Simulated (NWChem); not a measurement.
C2H5FO2Si; SMILES O=CCO[SiH2]F

```xyz
11

O      0.2985    -3.3184    -0.0990
C     -0.1685    -2.2718     0.2512
C      0.3369    -0.9306    -0.2333
O     -0.4350     0.0926     0.3269
Si    -0.4799     1.6688    -0.1625
F      0.9247     2.3968     0.1871
H     -1.0226    -2.1954     0.9745
H      1.4019    -0.8455     0.0539
H      0.3033    -0.9331    -1.3407
H     -1.5614     2.3157     0.6111
H     -0.6432     1.7443    -1.6391
```
Atoms are numbered in this order, from 1.

Coordinates come from a PBE0/def2-SVP optimisation.

### Question
List the 4 lowest vertical singlet excitations from PBE0/6-31G* (spherical d), TDA (NWChem).

### Answer
```csv
state,energy (eV),oscillator strength,leading excitation (squared amplitude)
S1,4.36,0.000,HOMO → LUMO (0.99)
S2,7.07,0.019,HOMO−1 → LUMO (0.97)
S3,7.51,0.001,HOMO → LUMO+1 (0.92)
S4,7.67,0.004,HOMO−2 → LUMO (0.81)
```
